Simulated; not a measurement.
The nuclear charge of the astatine ion At+ is varied continuously with 84 electrons held in [Hg] 6p4. Method: Dirac Kohn-Sham, LDA (Slater exchange, Perdew-Wang correlation), spin-unpolarised, spherical densities, finite nucleus; open shells are shared between the two j in proportion to 2j + 1; Fermi nuclear charge, rms radius 5.5391 fm; computed with a radial shooting solver on a logarithmic mesh with Libxc functionals. By the Hellmann-Feynman theorem dE/dZ = E(electron-nucleus)/Z, the electronic potential at the nucleus (averaged over a nucleus of fixed radius).

Z     E (hartree)  E(electron-nucleus)/Z (hartree)   HOMO  e(HOMO) (eV)  <r> HOMO (bohr)
84.6  -22634.1407                         -679.767  6p3/2       -10.115            2.691
84.8  -22770.3594                         -682.421  6p3/2       -11.912            2.623
85    -22907.1094                         -685.080  6p3/2       -13.776            2.561
85.2  -23044.3918                         -687.745  6p3/2       -15.704            2.504
85.4  -23182.2077                         -690.415  6p3/2       -17.692            2.452
85.6  -23320.5582                         -693.091  6p3/2       -19.740            2.403
85.8  -23459.4445                         -695.773  6p3/2       -21.845            2.358
86    -23598.8679                         -698.461  6p3/2       -24.005            2.315

The central difference of E at Z = 85 is -685.081 hartree, to compare with the third column; the second derivative is -13.3 hartree.

Timing: 8 timed runs behind this took 0.21 to 0.22 s of wall time each (median 0.21 s), on one thread (processor not recorded).
